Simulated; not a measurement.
Values are calculated unless marked as measured or tabulated.
All-electron atom: Fr in [Rn] 7s1. Code: a radial shooting solver on a logarithmic mesh with Libxc functionals. Model: non-relativistic Kohn-Sham, r2SCAN, spin-unpolarised, spherical densities, point nucleus; meta-GGA in the generalised Kohn-Sham scheme; relativity is left out, which matters for an element this heavy.

Radial electron density D(r) = 4 pi r^2 rho(r):

r (bohr),D(r) (e/bohr)
0.001596,11.50
0.001888,15.30
0.002251,20.42
0.002663,26.61
0.00315,34.21
0.003727,43.33
0.004409,53.89
0.005257,66.20
0.006219,78.54
0.007356,90.54
0.008702,101.0
0.01038,108.9
0.01227,112.4
0.01452,111.9
0.01718,108.4
0.02032,104.7
0.02423,104.7
0.02866,111.5
0.0339,125.7
0.04011,143.2
0.04744,156.8
0.05657,159.5
0.06692,150.4
0.07917,138.3
0.09365,134.9
0.1108,143.7
0.1321,153.2
0.1563,145.5
0.1848,120.7
0.2187,98.58
0.2587,97.07
0.3084,108.5
0.3649,106.2
0.4316,82.05
0.5106,52.50
0.604,35.59
0.7202,31.64
0.852,29.37
1.008,22.62
1.192,14.46
1.41,9.059
1.682,6.741
1.989,5.609
2.353,4.193
2.784,2.577
3.319,1.247
3.927,0.5553
4.645,0.2941
5.495,0.2232
6.5,0.1848
7.751,0.1268
9.169,0.06823
10.85,0.02710
12.83,0.007670
15.18,0.001507
18.1,0.0001806

D(r) has 4 maxima, at r = 0.0130, 0.0535, 0.135, 0.331 bohr, and minima at 0.0224, 0.0900, 0.241 bohr, inside which lie 1.92, 11.45, 30.75 electrons.

Cost: the calculation behind this took 0.14 s of wall time on one thread (processor not recorded).
